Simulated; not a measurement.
Values are calculated unless marked as measured or tabulated.
Ionisation of neutral americium, [Rn] 5f7 7s2, to [Rn] 5f7 7s1 as the strength of local exchange is varied. Level of theory: scalar-relativistic Kohn-Sham, Slater X-alpha exchange (alpha = 2/3 is LDA exchange), no correlation, spin-unpolarised, spherical densities, finite nucleus; Fermi nuclear charge, rms radius 5.9048 fm (a radial shooting solver on a logarithmic mesh with Libxc functionals).

alpha  E(Am) (hartree)  exchange (hartree)  IE (eV)  -e of the level emptied (eV)  <r> of it (bohr)
0.561      -30265.2379           -398.8424    5.278                    2.822 (7s)             4.249
0.6        -30293.2158           -426.9889    5.447                    2.962 (7s)             4.211
0.618      -30306.1380           -439.9974    5.527                    3.031 (7s)             4.193
0.637      -30319.7844           -453.7409    5.613                    3.106 (7s)             4.173
0.667      -30341.3445           -475.4669    5.752                    3.228 (7s)             4.142
0.754      -30403.9605           -538.6499    6.172                    3.606 (7s)             4.050
1.049      -30617.2857           -754.8554    7.751                    5.071 (7s)             3.755

NIST Atomic Spectra Database: 5.974 eV (measured). The Delta-SCF value meets it near alpha = 0.71. Spin polarisation and multiplet splitting are left out, so open shells lie too high by an amount that depends on their filling. Spin-orbit splitting is averaged out at the scalar-relativistic level.

Beside tabulated values, note that spin-unpolarised runs miss the spin-polarisation part of the exchange energy of open shells, and scalar-relativistic runs lack spin-orbit coupling.

Run times: 14 timed runs behind this took 0.14 to 0.33 s of wall time each (median 0.14 s), on one thread (processor not recorded).
